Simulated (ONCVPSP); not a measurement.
## What one change does to a pseudopotential (Am (Z = 95), ONCV)

ONCVPSP 4.0.1 input, shortened (lines: element, Z, core and valence counts, functional; n l f; lmax; l rc ep ncon nbas qcut; lloc lpopt rc5 dvloc0; l nproj debl; icmod fcfact rcfact), PBE, scalar-relativistic:

```
  Am 95.00   13    5        4      upf
    1    0    2.00
    2    0    2.00
    2    1    6.00
    3    0    2.00
    3    1    6.00
    3    2   10.00
    4    0    2.00
    4    1    6.00
    4    2   10.00
    4    3   14.00
    5    0    2.00
    5    1    6.00
    5    2   10.00
    5    3    7.00
    6    0    2.00
    6    1    6.00
    7    0    1.50
    7    1    0.50
    3
    0    2.10    0.00    5    9    4.40
    1    2.35    0.00    4    7    4.60
    2    2.40    0.40    4    7    3.50
    3    1.75    0.00    4    9    9.90
    3    5    1.75    0.00
    0    3    0.80
    1    2    3.10
    2    2    2.80
    3    0    1.30
    0    0.00    0.00
```

In the d channel the program set the typed energies aside and used 0.050, 2.850 Ha.

All-electron outer shells of the reference configuration (PBE, scalar-relativistic, ld1.x):

```tsv
shell	level (eV)	outermost node (bohr)	outermost maximum (bohr)
5d	-111.97	0.41	0.75
6s	-51.67	0.73	1.26
6p	-23.70	0.83	1.52
7s	-4.40	1.66	3.39
5f	-3.35	0.41	0.96
7p	-1.33	2.14	5.06
```

Change: p: qcut 6.6.

Cutoffs: the cutoffs (Ha) at which the residual kinetic energy of the hardest occupied pseudo-wave falls to 1 and 0.1 mHa per electron; they do not see the model core or the augmentation charge, which bear on the density cutoff. Errors are all-electron minus pseudo energies relative to the spin-unpolarised reference configuration.

Problem. How do hardness, ghosts and transferability respond?

Solution. The potential gets neither clearly harder nor softer (39 Ha and 49 Ha → 39 Ha and 49 Ha); both files keep a bound ghost (s); the lowest positive-energy flag moves from p at 17.2 eV to p at 40.2 eV; of the 4 tests that both files solve, the error grows in 0 and shrinks in 1 by more than 15 % and 0.3 meV (median size 6.8 → 6.8 meV).

| quantity | base | changed |
| --- | --- | --- |
| cutoff, loose | 39 Ha | 39 Ha |
| cutoff, tight | 49 Ha | 49 Ha |
| loose cutoff by channel | s 22 Ha, p 6.6 Ha, f 39 Ha | s 22 Ha, p 12 Ha, f 39 Ha |
| bound ghosts | s | s |
| GHOST(+) flags under 300 eV | p at 17.2 eV, d at 120.4 eV | p at 40.2 eV, d at 120.4 eV |
| error for 5f7 6s2 6p6 7s2 7p0, meV [ΔE -1.50 eV] | +1.1 | +1.1 |
| error for 5f7 6s2 6p6 7s1 7p0, meV [ΔE 4.89 eV] | -3.5 | -3.6 |
| error for 5f7 6s2 6p6 7s0 7p0, meV [ΔE 16.77 eV] | -10 | -10 |
| error for 5f6 6s2 6p6 6d1 7s1 7p0, meV [ΔE 8.18 eV] | +50 | +34 |
| s: phases at 2.13 bohr within 0.05 rad from the reference energy up to (Ha; the scan ends near 5) | to the end of the scan | to the end of the scan |
| p: phases at 2.38 bohr within 0.05 rad from the reference energy up to (Ha; the scan ends near 5) | 0.6 | 1.3 |
| d: phases at 2.44 bohr within 0.05 rad from the reference energy up to (Ha; the scan ends near 5) | 4.1 | 4.1 |
| f: phases at 1.78 bohr within 0.05 rad from the reference energy up to (Ha; the scan ends near 5) | 1.2 | 1.2 |

 A true bound ghost makes a file unfit for plane-wave use even where its test errors are small: the radial tests pick states by their node count and pass the ghost by.

The phases are scanned on a grid, which can step over a narrow ghost, so a range of agreement may be shorter than given.

Cost: two timed runs behind this took 8.1 s of wall time each, on one thread (processor not recorded).
